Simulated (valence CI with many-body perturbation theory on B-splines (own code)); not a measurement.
**Forbidden lines of Ra⁴⁹⁺**

Calculated by configuration interaction combined with many-body perturbation theory (CI+MBPT): three valence electrons over a frozen Dirac-Fock core [Kr], radial functions for each j: 9 s, 9 p, 10 d, 8 f, 5 g, 3 h, 1 i, with the one-electron correlation potential Σ1, the two-electron term Σ2, the three-electron term Σ3, Breit, model QED; selected CI, second order for the rest (own B-spline code, finite nucleus).

The last digits are not significant, and no measured levels were compared; by estimate large intervals hold to a few tenths of a per cent, small ones and those within an open d or f shell to about a per cent. Only levels of the ground parity were solved; by the run's estimate the other parity begins above the list, which can be wrong where configurations are misplaced.

Lines 1 to 50 of 51 in falling wavelength, among levels below 1256600 cm⁻¹, chosen from the decays that carry over 1 % of a level's rate. Wavelengths and rates use the calculated energies. Electric multipoles are in the length gauge, E1 and E2 with the static RPA response of the core. Weak lines are less certain than strong ones. Lines between different terms over intervals too small for the method are left out, as are lines whose strength nearly cancels. The highest levels of a list are the least certain.

Levels are named by their leading jj configuration (3d3/2^4 stands for four electrons in 3d with j = 3/2), which in mixed levels can hold well under half, so a name can repeat and another be missing. Letters in brackets count levels of one name in rising energy.

| λ vac (nm) | Upper | Lower | Type | A (s⁻¹) | Branch % |
| --- | --- | --- | --- | --- | --- |
| 234.0 | (4d3/2^2 4d5/2) J=9/2 | (4d3/2^2 4d5/2) J=5/2 [a] | E2 | 2.06e-04 | 100.0 |
| 232.4 | (4d3/2^2 4d5/2) J=7/2 | (4d3/2^2 4d5/2) J=5/2 [a] | M1 | 8.65e+02 | 59.0 |
| 104.9 | (4d3/2^2 4d5/2) J=5/2 [b] | (4d3/2^2 4d5/2) J=7/2 | M1 | 9.41e+02 | 1.3 |
| 86.31 | (4d3/2^2 4d5/2) J=5/2 [b] | (4d3/2^2 4d5/2) J=3/2 | M1 | 3.53e+03 | 4.7 |
| 72.29 | (4d3/2^2 4d5/2) J=5/2 [b] | (4d3/2^2 4d5/2) J=5/2 [a] | M1 | 1.31e+03 | 1.7 |
| 36.25 | (4d5/2^3) J=3/2 | (4d3/2 4d5/2^2) J=3/2 [b] | M1 | 5.41e+04 | 2.9 |
| 36.17 | (4d3/2 4d5/2^2) J=3/2 [a] | (4d3/2^2 4d5/2) J=5/2 [b] | M1 | 4.24e+04 | 2.4 |
| 34.34 | (4d3/2 4d5/2^2) J=5/2 [a] | (4d3/2^2 4d5/2) J=5/2 [b] | M1 | 2.17e+05 | 22.0 |
| 31.57 | (4d5/2^3) J=5/2 | (4d3/2 4d5/2^2) J=3/2 [b] | M1 | 1.23e+05 | 5.6 |
| 30.26 | (4d3/2 4d5/2^2) J=5/2 [b] | (4d3/2^2 4d5/2) J=5/2 [b] | M1 | 2.77e+05 | 47.7 |
| 30.18 | (4d3/2 4d5/2^2) J=7/2 [b] | (4d3/2^2 4d5/2) J=5/2 [b] | M1 | 7.40e+04 | 16.1 |
| 29.94 | (4d3/2 4d5/2^2) J=7/2 [a] | (4d3/2^2 4d5/2) J=7/2 | M1 | 2.99e+05 | 19.0 |
| 29.58 | (4d5/2^3) J=9/2 | (4d3/2 4d5/2^2) J=11/2 | M1 | 6.56e+04 | 3.6 |
| 29.29 | (4d3/2^2 4d5/2) J=5/2 [a] | (4d3/2^3) J=3/2 | M1 | 8.99e+05 | 100.0 |
| 28.16 | (4d3/2 4d5/2^2) J=9/2 | (4d3/2^2 4d5/2) J=7/2 | M1 | 3.36e+05 | 36.4 |
| 28.14 | (4d3/2 4d5/2^2) J=9/2 | (4d3/2^2 4d5/2) J=9/2 | M1 | 5.86e+05 | 63.5 |
| 27.99 | (4d5/2^3) J=3/2 | (4d3/2 4d5/2^2) J=5/2 [b] | M1 | 6.26e+04 | 3.3 |
| 27.48 | (4d3/2^2 4d5/2) J=3/2 | (4d3/2^3) J=3/2 | M1 | 7.04e+05 | 99.9 |
| 27.03 | (4d3/2 4d5/2^2) J=3/2 [a] | (4d3/2^2 4d5/2) J=1/2 | M1 | 1.87e+05 | 10.5 |
| 26.57 | (4d5/2^3) J=9/2 | (4d3/2 4d5/2^2) J=9/2 | M1 | 7.17e+05 | 39.6 |
| 26.52 | (4d3/2 4d5/2^2) J=7/2 [a] | (4d3/2^2 4d5/2) J=5/2 [a] | M1 | 1.27e+06 | 80.8 |
| 26.15 | (4d3/2 4d5/2^2) J=1/2 | (4d3/2^2 4d5/2) J=1/2 | M1 | 1.10e+06 | 93.5 |
| 26.01 | (4d3/2^2 4d5/2) J=7/2 | (4d3/2^3) J=3/2 | E2 | 6.01e+02 | 41.0 |
| 25.89 | (4d3/2^2 4d5/2) J=1/2 | (4d3/2^3) J=3/2 | M1 | 2.62e+05 | 99.3 |
| 25.87 | (4d3/2 4d5/2^2) J=5/2 [a] | (4d3/2^2 4d5/2) J=7/2 | M1 | 3.76e+04 | 3.8 |
| 25.49 | (4d3/2 4d5/2^2) J=3/2 [a] | (4d3/2^2 4d5/2) J=3/2 | M1 | 1.07e+06 | 60.6 |
| 25.39 | (4d3/2 4d5/2^2) J=11/2 | (4d3/2^2 4d5/2) J=9/2 | M1 | 3.60e+05 | 99.8 |
| 25.23 | (4d5/2^3) J=3/2 | (4d3/2 4d5/2^2) J=5/2 [a] | M1 | 6.05e+05 | 32.0 |
| 25.18 | (4d5/2^3) J=5/2 | (4d3/2 4d5/2^2) J=7/2 [b] | M1 | 2.07e+05 | 9.5 |
| 25.15 | (4d5/2^3) J=9/2 | (4d3/2 4d5/2^2) J=7/2 [a] | M1 | 1.01e+06 | 55.8 |
| 25.12 | (4d5/2^3) J=5/2 | (4d3/2 4d5/2^2) J=5/2 [b] | M1 | 3.29e+05 | 15.0 |
| 25.07 | (4d5/2^3) J=3/2 | (4d3/2 4d5/2^2) J=1/2 | M1 | 4.60e+05 | 24.4 |
| 24.71 | (4d3/2 4d5/2^2) J=1/2 | (4d3/2^2 4d5/2) J=3/2 | M1 | 7.11e+04 | 6.0 |
| 24.57 | (4d3/2 4d5/2^2) J=5/2 [a] | (4d3/2^2 4d5/2) J=3/2 | M1 | 6.26e+05 | 63.5 |
| 24.32 | (4d5/2^3) J=3/2 | (4d3/2 4d5/2^2) J=3/2 [a] | M1 | 6.99e+05 | 37.0 |
| 24.29 | (4d3/2 4d5/2^2) J=3/2 [b] | (4d3/2^2 4d5/2) J=5/2 [b] | M1 | 5.72e+05 | 68.0 |
| 24.11 | (4d3/2 4d5/2^2) J=3/2 [a] | (4d3/2^2 4d5/2) J=5/2 [a] | M1 | 4.64e+05 | 26.2 |
| 23.49 | (4d3/2 4d5/2^2) J=5/2 [b] | (4d3/2^2 4d5/2) J=7/2 | M1 | 2.75e+05 | 47.4 |
| 23.44 | (4d3/2 4d5/2^2) J=7/2 [b] | (4d3/2^2 4d5/2) J=7/2 | M1 | 1.95e+05 | 42.5 |
| 23.42 | (4d3/2 4d5/2^2) J=7/2 [b] | (4d3/2^2 4d5/2) J=9/2 | M1 | 1.56e+05 | 33.9 |
| 23.28 | (4d3/2 4d5/2^2) J=5/2 [a] | (4d3/2^2 4d5/2) J=5/2 [a] | M1 | 1.03e+05 | 10.4 |
| 22.87 | (4d5/2^3) J=5/2 | (4d3/2 4d5/2^2) J=5/2 [a] | M1 | 5.59e+05 | 25.5 |
| 22.12 | (4d5/2^3) J=5/2 | (4d3/2 4d5/2^2) J=3/2 [a] | M1 | 6.29e+05 | 28.8 |
| 21.33 | (4d3/2 4d5/2^2) J=5/2 [b] | (4d3/2^2 4d5/2) J=5/2 [a] | M1 | 2.40e+04 | 4.1 |
| 21.29 | (4d3/2 4d5/2^2) J=7/2 [b] | (4d3/2^2 4d5/2) J=5/2 [a] | M1 | 2.94e+04 | 6.4 |
| 20.85 | (4d3/2^2 4d5/2) J=5/2 [b] | (4d3/2^3) J=3/2 | M1 | 6.82e+04 | 91.0 |
| 20.85 | (4d3/2^2 4d5/2) J=5/2 [b] | (4d3/2^3) J=3/2 | E2 | 9.47e+02 | 1.3 |
| 20.41 | (4d5/2^3) J=5/2 | (4d3/2 4d5/2^2) J=7/2 [a] | M1 | 3.31e+05 | 15.1 |
| 19.79 | (4d3/2 4d5/2^2) J=3/2 [b] | (4d3/2^2 4d5/2) J=1/2 | M1 | 1.29e+04 | 1.5 |
| 18.95 | (4d3/2 4d5/2^2) J=3/2 [b] | (4d3/2^2 4d5/2) J=3/2 | M1 | 8.57e+04 | 10.2 |

The calculation behind this took 48 s (wall time) on one thread of Arm Neoverse V2. The host was shared with other jobs.
